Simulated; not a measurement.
Molecule: dichloroborane, sum formula BHCl2 (charge 0, singlet). SMILES: B(Cl)Cl

Atoms: B1, Cl2, Cl3, H4. Bonds: B1-Cl2, B1-Cl3, B1-H4.

Optimised bond lengths (Å) and angles (degrees) at several levels: PBE/def2-TZVP with the program; r2SCAN/def2-TZVP with the program; PBE0/def2-TZVP with the program.

```csv
coordinate,PBE/def2-TZVP,r2SCAN/def2-TZVP,PBE0/def2-TZVP
B1-Cl2,1.744,1.739,1.734
B1-H4,1.193,1.186,1.187
Cl2-B1-Cl3,120.8,120.7,120.7
Cl2-B1-H4,119.6,119.7,119.6
```
